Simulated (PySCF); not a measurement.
# Po(2+) (polonium, charge +2): LDA calculation

Configuration: [Xe] 4f14 5d10 6s1 6p3, high-spin 5S determinant (an excited configuration). All numbers are calculated (PySCF 2.14, the spin-free X2C one-electron Hamiltonian (Gaussian nucleus), in x2c-TZVPPall).

```
Total energy                        : -22183.30 hartree
One-electron energy                 : -30255.87 hartree
Hartree (Coulomb) energy            : 8471.20 hartree
Exchange-correlation energy         : -398.63 hartree
⟨S²⟩                                : 6.0016
⟨L²⟩                                : 0.000
Sum of ⟨r⟩                          : 44.70 bohr
Sum of ⟨r²⟩                         : 53.84 bohr²
Langevin diamagnetic susceptibility : -42.6 ×10⁻⁶ cm³/mol
```

| shell | electrons | mean orbital energy (hartree) | rms radius, mean of both spins (bohr) |
| --- | --- | --- | --- |
| 1s α | 1 | -3410.32829 | 0.0175 |
| 1s β | 1 | -3410.32361 | 0.0175 |
| 2s α | 1 | -616.05540 | 0.0707 |
| 2s β | 1 | -616.05333 | 0.0707 |
| 2p α | 3 | -529.01319 | 0.0654 |
| 2p β | 3 | -529.01057 | 0.0654 |
| 3s α | 1 | -150.09485 | 0.180 |
| 3s β | 1 | -150.09236 | 0.180 |
| 3p α | 3 | -125.16803 | 0.183 |
| 3p β | 3 | -125.16540 | 0.183 |
| 3d α | 5 | -99.07525 | 0.168 |
| 3d β | 5 | -99.07286 | 0.168 |
| 4s α | 1 | -35.43039 | 0.394 |
| 4s β | 1 | -35.42659 | 0.394 |
| 4p α | 3 | -27.20677 | 0.420 |
| 4p β | 3 | -27.20265 | 0.420 |
| 4d α | 5 | -17.53949 | 0.445 |
| 4d β | 5 | -17.53491 | 0.445 |
| 4f α | 7 | -7.09431 | 0.468 |
| 4f β | 7 | -7.08935 | 0.468 |
| 5s α | 1 | -7.02904 | 0.857 |
| 5s β | 1 | -7.01901 | 0.857 |
| 5p α | 3 | -4.66278 | 0.974 |
| 5p β | 3 | -4.64995 | 0.974 |
| 5d α | 5 | -1.95783 | 1.25 |
| 5d β | 5 | -1.92768 | 1.25 |
| 6s α | 1 | -1.33118 | 2.07 |
| 6p α | 3 | -0.85585 | 2.56 |

Spin-orbit coupling, which splits the p, d and f shells strongly at this Z, is absent. Spin-orbit coupling is strong in this species (close to jj coupling), so the high-spin LS determinant is a model state, not a physical level.

Densities and radii are taken from the X2C orbitals without a picture-change correction, which distorts them close to the nucleus.
